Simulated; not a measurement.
One change: `[OH][GeH]([Cl])[CH2]Cl` becomes `[OH][GeH]([Cl])[Cl]`.

PBE0-D4/def2-TZVP geometries, multiplicity 1. Each molecule was computed in one conformer, which needn't be the lowest.

Scalar relativity is left out up to krypton.

| property | `[OH][GeH]([Cl])[CH2]Cl` |
| --- | --- |
| HOMO energy (B3LYP/def2-TZVPP) / eV | -8.01 |
| HOMO–LUMO gap (ωB97M-V/def2-TZVPP) / eV | 12.21 |
| LUMO energy (PBE/def2-TZVPP) / eV | -1.19 |
| HOMO–LUMO gap (PBE0/def2-TZVPP) / eV | 8.07 |
| size of the dipole moment (B3LYP/def2-TZVPP) / D | 1.35 |
| LUMO energy (B3LYP/def2-TZVPP) / eV | -0.47 |

(1) What does the change do to each property? (Estimate.)

Answers

(1) Computed: 
| property | `[OH][GeH]([Cl])[Cl]` | shift |
| --- | --- | --- |
| HOMO energy (B3LYP/def2-TZVPP) / eV | -8.92 | -0.91 |
| HOMO–LUMO gap (ωB97M-V/def2-TZVPP) / eV | 12.75 | 0.54 |
| LUMO energy (PBE/def2-TZVPP) / eV | -1.79 | -0.60 |
| HOMO–LUMO gap (PBE0/def2-TZVPP) / eV | 8.44 | 0.37 |
| size of the dipole moment (B3LYP/def2-TZVPP) / D | 0.58 | -0.77 |
| LUMO energy (B3LYP/def2-TZVPP) / eV | -1.12 | -0.65 |

With PBE0 the HOMO falls by 0.98 eV and the LUMO falls by 0.60 eV, so the gap widens by about 0.38 eV. PBE moves the HOMO by -0.79 eV and ωB97M-V by -1.06 eV. Dipoles are sizes alone; their direction can turn.

B3LYP here is the variant with VWN-RPA as its local correlation; programs differ in this.

Positive LUMOs are unbound, so they and the gaps depend on the basis.

Wall times of runs on species here (6 to 9 atoms): PBE0-D4/def2-TZVPP single point (2 runs), 2.9 to 5 s each on 2 to 4 threads; B97M-V/def2-TZVPP single point, 6 s on 2 threads; PBE0-D4/def2-TZVP relaxation (2 runs), 18 to 50 s each on 2 to 4 threads; PBE0-D4/def2-TZVP vibrational analysis, 77 s on 2 threads. The processor was Arm Neoverse V1 (where recorded). Some hosts were shared with other jobs. The program was a development build.
